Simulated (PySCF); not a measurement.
From one molecule to another.

First species: C₃H₃F.
SMILES: `FC1C=C1`

Second species: Cu(py)Ph, C11H10CuN (singlet state).
SMILES: `c1cc[c]([Cu]<-[n]2ccccc2)cc1`

Levels: CAM-B3LYP/def2-SVPD for HOMO energy, LUMO energy, HOMO–LUMO gap and static isotropic polarisability; TDDFT CAM-B3LYP/def2-SVPD for lowest singlet excitation; TDA CAM-B3LYP/def2-SVPD for lowest triplet excitation (Tamm–Dancoff). Geometries: PBE0-D3(BJ)/def2-SVP. Each structure is a single optimised conformer of the isolated species, non-relativistic unless stated; the electronic structure was computed with PySCF and density fitting.

Question: Which of the two has the higher static isotropic polarisability, and by how much?

Answer: The second: 159.9 au against 33.6 au, a difference of 126.3 au.

Question: Which has the higher HOMO–LUMO gap?

Answer: The first: 10.61 eV against 5.93 eV, a difference of 4.68 eV.

Question: Which of the two has the higher HOMO energy, and by how much?

Answer: The second: -6.98 eV against -9.89 eV, a difference of 2.91 eV.

Question: Which has the higher LUMO energy?

Answer: The first: 0.72 eV against -1.05 eV, a difference of 1.77 eV.

Question: Which of the two has the higher T1 energy, and by how much?

Answer: The first: 4.71 eV against 3.33 eV, a difference of 1.38 eV.

Question: Which of the two has the higher S1 energy, and by how much?

Answer: The first: 6.28 eV against 3.40 eV, a difference of 2.88 eV.

On the first: The vertical singlet–triplet gap S1 − T1 is 1.57 eV (TDDFT singlet less Tamm–Dancoff triplet; S1: HOMO−1→LUMO, weight 0.98; T1: HOMO→LUMO, weight 0.93). In wavenumbers S1 is 50700 cm⁻¹ (1 eV = 8065.54 cm⁻¹).

On the second: No computed singlet falls in the visible range (750 to 380 nm, 1.65 to 3.26 eV); S1 lies 0.14 eV above its blue end. The vertical singlet–triplet gap S1 − T1 is 0.07 eV (TDDFT singlet less Tamm–Dancoff triplet).

Of two timed runs behind this (TDDFT CAM-B3LYP/def2-SVPD; inputs of 7 to 23 atoms), the shorter took 18 s of wall time and the longer 3.7 min, on 1 to 2 threads of Intel Xeon Platinum 8259CL (where recorded). Some hosts were shared with other jobs, which can slow a run.
